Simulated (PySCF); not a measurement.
Compound: C6H6O3.
Numbering: `[CH2:1]=[C:2]([CH:3]=[O:4])/[CH:5]=[CH:6]\[O:7][CH:8]=[O:9]` (hydrogens: H10, H11 on C1; H12 on C3; H13 on C5; H14 on C6; H15 on C8)

Method: PBE0/6-31G* geometry optimisation, gas phase (PySCF); density fitting, grid level 1; the optimiser is geomeTRIC in internal coordinates, started from a GFN2-xTB structure.

Step 0: E = -12444.8314 eV
```
atom  x, y, z in Å  |  force x, y, z in eV/Å
C1     -2.4794    0.2662   -0.9202    0.051   0.111   0.006
C2     -1.1731    0.2822   -0.6204   -0.165  -0.187   0.111
C3     -0.4622    1.5816   -0.6624    0.518  -0.309  -0.095
O4     -1.0010    2.6552   -0.6103   -0.401   0.638   0.014
C5     -0.4472   -0.9438   -0.3208   -0.044   0.410  -0.025
C6      0.7161   -1.0718    0.3167    0.308  -0.488   0.145
O7      1.4332   -0.0079    0.8147   -0.910   0.155  -0.497
C8      2.5628   -0.2612    1.4764    0.601   0.511   0.375
O9      3.0465   -1.3333    1.6764    0.169  -0.577   0.058
H10    -3.0524   -0.6448   -0.9514   -0.166  -0.334  -0.009
H11    -2.9939    1.1877   -1.1349   -0.133   0.300  -0.074
H12     0.6311    1.4968   -0.7856    0.108   0.107  -0.023
H13    -0.9397   -1.8587   -0.6171    0.034  -0.277  -0.011
H14     1.1677   -2.0384    0.5049    0.058  -0.005   0.041
H15     2.9870    0.6980    1.8121   -0.029  -0.055  -0.016
```

**Question.** Estimate the geometry and energy of step 1. (The exact step hangs on the optimiser's Hessian estimate; all steps are aligned on step 0, rigid shifts and turns removed.)

**Answer.** E = -12444.8686 eV, largest force 0.306 eV/Å
```
atom  x, y, z in Å  |  force x, y, z in eV/Å
C1     -2.4807    0.2747   -0.8993   -0.061  -0.023   0.001
C2     -1.1676    0.2869   -0.6127    0.041   0.013  -0.021
C3     -0.4677    1.6064   -0.6921   -0.082   0.114   0.049
O4     -1.0512    2.6684   -0.6947    0.056  -0.052  -0.025
C5     -0.4348   -0.9436   -0.3253    0.010  -0.210   0.018
C6      0.7261   -1.1050    0.3199   -0.098   0.142  -0.061
O7      1.4135   -0.0280    0.8231    0.203   0.078   0.126
C8      2.5699   -0.2713    1.4926   -0.192  -0.209  -0.113
O9      3.0506   -1.3536    1.6770    0.028   0.074   0.008
H10    -3.0591   -0.6458   -0.9127    0.014   0.022  -0.001
H11    -2.9936    1.2065   -1.1199    0.019  -0.018   0.002
H12     0.6322    1.5661   -0.7815    0.021  -0.009  -0.005
H13    -0.9114   -1.8719   -0.6351   -0.006   0.043  -0.005
H14     1.1886   -2.0659    0.5040    0.014  -0.050   0.007
H15     2.9807    0.6839    1.8346    0.033   0.085   0.021
```

The energy changes by -0.0373 eV. The first-order estimate −F·Δx gives -0.0871 eV and the mean of the old and new forces, exact on a quadratic surface, -0.0368 eV. The step makes an angle of 74° with the force vector and moves no atom by more than 0.099 Å.

What follows is the cost of the whole optimisation. Hardware: one thread, Arm Neoverse N1 (aarch64), shared host with 64 logical CPUs at a one-minute load of 54. Cost: 1.7 min wall, 0.59 GiB resident at most.
